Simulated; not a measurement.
Problem. Species: Hs+. Configuration: [Rn] 5f14 6d4.75 7s2 7p0.25 (fractional occupations, a model configuration). Method: scalar-relativistic Kohn-Sham, LDA (Slater exchange, Perdew-Zunger correlation), spin-polarised, spherical densities, finite nucleus; open shells are filled with parallel spins first (spin-orbit coupling, left out, can overturn this in heavy ions); Fermi nuclear charge, rms radius 5.97 fm (estimated from 0.836 A^(1/3) + 0.57 fm); computed with a radial shooting solver on a logarithmic mesh with Libxc functionals. Some entries of the table are withheld. Estimate them.

| orbital | occ. | eigenvalue (hartree) | r(max) (bohr) |
|---|---|---|---|
| 1s up | 1 | -6394.782 | 0.005810 |
| 1s down | 1 | -6394.782 | 0.005810 |
| 2s up | 1 | -1279.003 | 0.03685 |
| 2s down | 1 | -1278.998 | 0.03685 |
| 2p up | 3 | -986.1235 | 0.03348 |
| 2p down | 3 | -986.1191 | 0.03348 |
| 3s up | 1 | -339.3381 | 0.1060 |
| 3s down | 1 | -339.3358 | 0.1060 |
| 3p up | 3 | -260.7411 | 0.1133 |
| 3p down | 3 | -260.7388 | 0.1133 |
| 3d up | 5 | -209.1103 | 0.09359 |
| 3d down | 5 | -209.1068 | 0.09359 |
| 4s up | 1 | -94.94305 | 0.2349 |
| 4s down | 1 | -94.93894 | 0.2349 |
| 4p up | 3 | -69.46216 | 0.2599 |
| 4p down | 3 | -69.45817 | 0.2599 |
| 4d up | 5 | -49.80823 | 0.2625 |
| 4d down | 5 | -49.80367 | 0.2625 |
| 4f up | 7 | -30.98430 | 0.2218 |
| 4f down | 7 | -30.97999 | 0.2218 |
| 5s up | 1 | -23.84954 | 0.4704 |
| 5s down | 1 | -23.84072 | 0.4704 |
| 5p up | 3 | -15.43955 | 0.5345 |
| 5p down | 3 | -15.43115 | 0.5345 |
| 5d up | 5 | -8.41727 | 0.5903 |
| 5d down | 5 | -8.40776 | 0.5904 |
| 6s up | 1 | -4.27411 | 0.9533 |
| 6s down | 1 | -4.23287 | 0.9510 |
| 6p up | 3 | -2.16526 | 1.161 |
| 6p down | 3 | -2.09401 | 1.155 |
| 5f up | 7 | -1.98900 | 0.6702 |
| 5f down | 7 | -1.96810 | 0.6697 |
| 7s up | 1 | -0.63263 | 2.252 |
| 6d up | 4.75 | (1) | 1.569 |
| 7s down | 1 | -0.56141 | 2.290 |
| 6d down | 0 | (2) | 1.561 |
| 7p up | 0.25 | -0.29728 | 3.131 |
| 7p down | 0 | -0.26187 | 3.277 |
| 7d up | 0 | (3) | 5.761 |
| 7d down | 0 | (4) | 6.185 |
| 6f up | 0 | -0.03716 | (5) |
| 6f down | 0 | -0.03597 | (6) |

Solution. 
(1) 6d up eigenvalue (hartree): -0.58900
(2) 6d down eigenvalue (hartree): -0.50070
(3) 7d up eigenvalue (hartree): -0.08924
(4) 7d down eigenvalue (hartree): -0.08213
(5) 6f up r(max) (bohr): 10.60
(6) 6f down r(max) (bohr): 11.59

Run time: the calculation behind this took 0.36 s of wall time on one thread (processor not recorded).
